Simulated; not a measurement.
Results of a calculation; reference values are marked as such.
Os5+, configuration [Xe] 4f14 5d3. Code: a radial shooting solver on a logarithmic mesh with Libxc functionals. Model: Dirac Kohn-Sham, exchange-only PBE, spin-unpolarised, spherical densities, finite nucleus; open shells fill j = l - 1/2 first; Fermi nuclear charge, rms radius 5.4126 fm.

Normalised radial functions P(r) = r R(r) (large component), r in bohr:

r            5p3/2    5d3/2
0.0008891   0.0010   0.0000
0.001195    0.0017   0.0000
0.001594    0.0029   0.0000
0.002143    0.0051   0.0001
0.002882    0.0087   0.0002
0.003874    0.0148   0.0004
0.005168    0.0244   0.0008
0.006948    0.0402   0.0016
0.009341    0.0646   0.0034
0.01256     0.1003   0.0070
0.01675     0.1472   0.0141
0.02252     0.2042   0.0281
0.03028     0.2567   0.0537
0.04071     0.2756   0.0970
0.05429     0.2214   0.1592
0.073       0.0587   0.2358
0.09814    -0.1857   0.2933
0.1319     -0.3757   0.2708
0.176      -0.3142   0.1152
0.2366      0.0696  -0.1647
0.3181      0.5013  -0.4100
0.4277      0.5030  -0.3967
0.575      -0.0680  -0.0456
0.7669     -0.7673   0.4553
1.031      -1.0901   0.8450
1.386      -0.8739   0.9091
1.864      -0.4384   0.6739
2.486      -0.1378   0.3511
3.342      -0.0224   0.1126
4.494      -0.0016   0.0189
6.042      0.0000   0.0014

5p3/2: eigenvalue -105.77 eV, 3 radial nodes at r = 0.0788, 0.227, 0.560 bohr, <r> = 1.17 bohr, 90 % of the charge inside 1.68 bohr. 5d3/2: eigenvalue -61.643 eV, 2 radial nodes at r = 0.201, 0.591 bohr, <r> = 1.47 bohr, 90 % of the charge inside 2.19 bohr.

The run behind this took 0.17 s of wall time on one thread (processor not recorded).
